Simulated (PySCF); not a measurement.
CH4BBrO.
Atom-mapped SMILES: `[CH3:1][O:2][BH:3][Br:4]` (hydrogens: H5, H6, H7 on C1; H8 on B3)

The calculation used PBE0-D3(BJ)/def2-SVP geometry optimisation, gas phase (PySCF 2.14.0).

Problem. List the bond lengths, angles and torsions at this level.

Solution. 
| bond | length (bohr) | order |
| --- | --- | --- |
| C1–O2 | 2.660 | single |
| O2–B3 | 2.512 | single |
| B3–Br4 | 3.657 | single |
| C1–H5, C1–H6, C1–H7 | 2.078 | single |
| B3–H8 | 2.272 | single |

Bonds in one row agree within 0.02 bohr and their mean is given. Orders are formal, as drawn. A selection of angles:
| angle | degrees |
| --- | --- |
| O2–C1–H5 | 111.9 |
| O2–C1–H6 | 108.6 |
| H5–C1–H6 | 109.5 |
| C1–O2–B3 | 128.3 |
| O2–B3–Br4 | 122.7 |
| O2–B3–H8 | 119.3 |
| Br4–B3–H8 | 118.0 |

Torsions: C1–O2–B3–Br4 0° (synperiplanar).

Of the pairs four or more bonds apart, Br4···H5 is among the closest relative to their van der Waals radii: 2.73 Å, 90 % of the sum of Bondi's values. The 4 heavy atoms lie in one plane (0.001 Å rms). B3 (three-coordinate boron) is planar (angles 122.7°, 119.3° and 118.0°, sum 360.0°, 0.00 Å off the plane of its three neighbours).

Point group: Cs (every atom within 0.08 Å of its image). Not checked by PBE0-D3(BJ)/def2-SVP frequencies. One conformer, not necessarily the lowest.

The PBE0-D3(BJ)/def2-SVP geometry optimisation behind this (8 atoms in its input) took 15 s (wall time) on one thread of Arm Neoverse V2, with a peak memory of 0.39 GiB. The host was shared with other jobs, which can slow a run.
